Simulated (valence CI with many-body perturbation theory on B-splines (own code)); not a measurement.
## Fm XCIV: E2, M1 decay

Method: configuration interaction combined with many-body perturbation theory (CI+MBPT): five valence electrons over a frozen Dirac-Fock core [He], a basis of 9 s, 9 p, 8 d, 6 f, 3 g, 1 h functions for each j, with the one-electron correlation potential Σ1, the two-electron term Σ2, the three-electron term Σ3, Breit, model QED; selected CI, second order for the rest (own B-spline code, finite nucleus).

No measured spectrum was set against this ion. As an estimate, large intervals hold to a few tenths of a per cent, small ones and those within an open d or f shell to about a per cent. Among the levels kept, up to 1500 cm⁻¹ of a level comes from second order outside the variational space, and about a tenth of that is noise between levels of different J, which matters for small intervals.

Lines 1 to 50 of 77 in falling wavelength, among levels below 1825.4 Ry, chosen from the decays that carry over 1 % of a level's rate. Wavelengths and rates use the calculated energies. Electric multipoles are in the length gauge, E1 and E2 with the static RPA response of the core. S is in atomic units (e²a₀⁴ for E2 and M2, e²a₀⁶ for E3), for M1 in squared Bohr magnetons. Weak lines are less certain than strong ones. Lines between different terms over intervals too small for the method are left out, as are lines whose strength nearly cancels. The highest levels of a list are the least certain.

Levels are named by their leading jj configuration (3d3/2^4 stands for four electrons in 3d with j = 3/2), which in mixed levels can hold well under half, so a name can repeat and another be missing. Letters in brackets count levels of one name in rising energy.

```csv
λ vac (Å),Upper,Lower,Type,A (s⁻¹),S (a.u.)
2.060,(2s^2 2p1/2 2p3/2^2) J=3/2,(2s^2 2p1/2^2 2p3/2) J=3/2,M1,1.81e+12,2.35e+00
2.053,(2s^2 2p1/2 2p3/2^2) J=5/2,(2s^2 2p1/2^2 2p3/2) J=3/2,M1,2.99e+11,5.76e-01
2.053,(2s^2 2p1/2 2p3/2^2) J=5/2,(2s^2 2p1/2^2 2p3/2) J=3/2,E2,4.37e+10,8.56e-06
2.052,(2s^2 2p1/2 2p3/2 3p3/2) J=5/2 [a],(2s^2 2p1/2^2 3p3/2) J=3/2,M1,1.14e+12,2.20e+00
2.050,(2s^2 2p1/2 2p3/2 3p3/2) J=1/2 [a],(2s^2 2p1/2^2 3p3/2) J=3/2,M1,8.68e+11,5.54e-01
2.050,(2s^2 2p3/2^3) J=3/2,(2s^2 2p1/2 2p3/2^2) J=1/2,M1,4.56e+11,5.82e-01
2.048,(2s^2 2p1/2 2p3/2 3p1/2) J=1/2,(2s^2 2p1/2^2 3p1/2) J=1/2,M1,1.23e+12,7.81e-01
2.047,(2s^2 2p1/2 2p3/2 3p1/2) J=3/2 [a],(2s^2 2p1/2^2 3p1/2) J=1/2,M1,8.56e+11,1.09e+00
2.046,(2s^2 2p1/2 2p3/2 3d5/2) J=9/2,(2s^2 2p1/2^2 3d5/2) J=5/2,E2,2.40e+10,7.70e-06
2.035,(2s^2 2p1/2 2p3/2 3p3/2) J=3/2 [b],(2s^2 2p1/2^2 3p3/2) J=3/2,M1,7.21e+11,9.00e-01
2.023,(2s^2 2p1/2 2p3/2^2) J=1/2,(2s^2 2p1/2^2 2p3/2) J=3/2,M1,9.38e+11,5.75e-01
2.023,(2s^2 2p1/2 2p3/2^2) J=1/2,(2s^2 2p1/2^2 2p3/2) J=3/2,E2,3.37e+10,2.04e-06
2.019,(2s^2 2p3/2^3) J=3/2,(2s^2 2p1/2 2p3/2^2) J=5/2,M1,4.76e+11,5.81e-01
2.019,(2s^2 2p3/2^3) J=3/2,(2s^2 2p1/2 2p3/2^2) J=5/2,E2,7.15e+10,8.57e-06
2.015,(2s^2 2p1/2 2p3/2 3p1/2) J=3/2 [b],(2s^2 2p1/2^2 3p1/2) J=1/2,M1,3.75e+11,4.56e-01
2.013,(2s^2 2p3/2^3) J=3/2,(2s^2 2p1/2 2p3/2^2) J=3/2,M1,1.88e+12,2.28e+00
0.7837,(2s^2 2p1/2 2p3/2 3p1/2) J=1/2,(2s^2 2p1/2 2p3/2^2) J=1/2,M1,4.83e+11,1.72e-02
0.7834,(2s^2 2p1/2 2p3/2 3p1/2) J=3/2 [a],(2s^2 2p1/2 2p3/2^2) J=1/2,E2,1.42e+12,1.49e-06
0.7834,(2s^2 2p1/2 2p3/2 3p1/2) J=3/2 [a],(2s^2 2p1/2 2p3/2^2) J=1/2,M1,2.66e+11,1.90e-02
0.7830,(2s^2 2p1/2 2p3/2 3p1/2) J=5/2,(2s^2 2p1/2 2p3/2^2) J=1/2,E2,3.13e+12,4.94e-06
0.7799,(2s^2 2p1/2^2 3p1/2) J=1/2,(2s^2 2p1/2^2 2p3/2) J=3/2,E2,1.61e+13,8.27e-06
0.7799,(2s^2 2p1/2^2 3p1/2) J=1/2,(2s^2 2p1/2^2 2p3/2) J=3/2,M1,1.46e+12,5.13e-02
0.7792,(2s^2 2p1/2 2p3/2 3p1/2) J=1/2,(2s^2 2p1/2 2p3/2^2) J=5/2,E2,3.26e+12,1.67e-06
0.7789,(2s^2 2p1/2 2p3/2 3p1/2) J=3/2 [a],(2s^2 2p1/2 2p3/2^2) J=5/2,M1,9.28e+11,6.50e-02
0.7789,(2s^2 2p1/2 2p3/2 3p1/2) J=3/2 [a],(2s^2 2p1/2 2p3/2^2) J=5/2,E2,2.80e+11,2.87e-07
0.7789,(2s^2 2p1/2 2p3/2 3p1/2) J=3/2 [b],(2s^2 2p1/2 2p3/2^2) J=1/2,E2,1.72e+12,1.76e-06
0.7785,(2s^2 2p1/2 2p3/2 3p1/2) J=5/2,(2s^2 2p1/2 2p3/2^2) J=5/2,E2,9.06e+12,1.39e-05
0.7785,(2s^2 2p1/2 2p3/2 3p1/2) J=5/2,(2s^2 2p1/2 2p3/2^2) J=5/2,M1,6.93e+11,7.27e-02
0.7783,(2s^2 2p1/2 2p3/2 3p1/2) J=1/2,(2s^2 2p1/2 2p3/2^2) J=3/2,E2,4.89e+12,2.49e-06
0.7783,(2s^2 2p1/2 2p3/2 3p1/2) J=1/2,(2s^2 2p1/2 2p3/2^2) J=3/2,M1,1.24e+12,4.33e-02
0.7781,(2s^2 2p1/2 2p3/2 3p1/2) J=3/2 [a],(2s^2 2p1/2 2p3/2^2) J=3/2,E2,9.31e+12,9.48e-06
0.7776,(2s^2 2p1/2 2p3/2 3p1/2) J=5/2,(2s^2 2p1/2 2p3/2^2) J=3/2,E2,2.27e+12,3.45e-06
0.7744,(2s^2 2p1/2 2p3/2 3p1/2) J=3/2 [b],(2s^2 2p1/2 2p3/2^2) J=5/2,E2,8.82e+12,8.77e-06
0.7735,(2s^2 2p1/2 2p3/2 3p1/2) J=3/2 [b],(2s^2 2p1/2 2p3/2^2) J=3/2,E2,1.07e+12,1.06e-06
0.7735,(2s^2 2p1/2 2p3/2 3p1/2) J=3/2 [b],(2s^2 2p1/2 2p3/2^2) J=3/2,M1,6.85e+11,4.70e-02
0.7094,(2s 2p1/2^2 2p3/2 3p3/2) J=7/2,(2s 2p1/2^2 2p3/2^2) J=3/2,E2,5.22e+11,6.69e-07
0.7026,(2s 2p1/2^2 2p3/2 3p3/2) J=7/2,(2s 2p1/2^2 2p3/2^2) J=5/2,E2,4.98e+12,6.09e-06
0.7024,(2s^2 2p1/2 2p3/2 3p3/2) J=3/2 [b],(2s^2 2p1/2 2p3/2^2) J=1/2,E2,3.44e+12,2.10e-06
0.7021,(2s^2 2p1/2 2p3/2 3p3/2) J=5/2 [b],(2s^2 2p1/2 2p3/2^2) J=1/2,E2,3.53e+12,3.23e-06
0.7015,(2s 2p1/2^2 2p3/2 3p3/2) J=1/2 [b],(2s 2p1/2^2 2p3/2^2) J=3/2,E2,1.07e+13,3.26e-06
0.7010,(2s^2 2p1/2^2 3p3/2) J=3/2,(2s^2 2p1/2^2 2p3/2) J=3/2,E2,8.84e+12,5.34e-06
0.7007,(2s^2 2p1/2 2p3/2 3p3/2) J=5/2 [a],(2s^2 2p1/2 2p3/2^2) J=5/2,E2,1.40e+12,1.27e-06
0.7005,(2s^2 2p1/2 2p3/2 3p3/2) J=1/2 [a],(2s^2 2p1/2 2p3/2^2) J=5/2,E2,1.96e+12,5.90e-07
0.7004,(2s^2 2p1/2 2p3/2 3p3/2) J=3/2 [a],(2s^2 2p1/2 2p3/2^2) J=5/2,E2,4.77e+12,2.87e-06
0.7003,(2s^2 2p1/2 2p3/2 3p3/2) J=7/2,(2s^2 2p1/2 2p3/2^2) J=5/2,E2,6.36e+12,7.65e-06
0.7000,(2s^2 2p1/2 2p3/2 3p3/2) J=5/2 [a],(2s^2 2p1/2 2p3/2^2) J=3/2,E2,5.62e+12,5.06e-06
0.6998,(2s^2 2p1/2 2p3/2 3p3/2) J=1/2 [a],(2s^2 2p1/2 2p3/2^2) J=3/2,E2,5.22e+12,1.56e-06
0.6997,(2s^2 2p1/2 2p3/2 3p3/2) J=3/2 [a],(2s^2 2p1/2 2p3/2^2) J=3/2,E2,2.09e+12,1.25e-06
0.6996,(2s^2 2p1/2 2p3/2 3p3/2) J=7/2,(2s^2 2p1/2 2p3/2^2) J=3/2,E2,7.14e+11,8.55e-07
0.6969,(2s^2 2p1/2 2p3/2 3p3/2) J=1/2 [b],(2s^2 2p1/2 2p3/2^2) J=5/2,E2,1.16e+13,3.41e-06
```

Timing: the run behind this took 2.7 min of wall time on one thread of Arm Neoverse V1. The host was shared, so the time is rough.
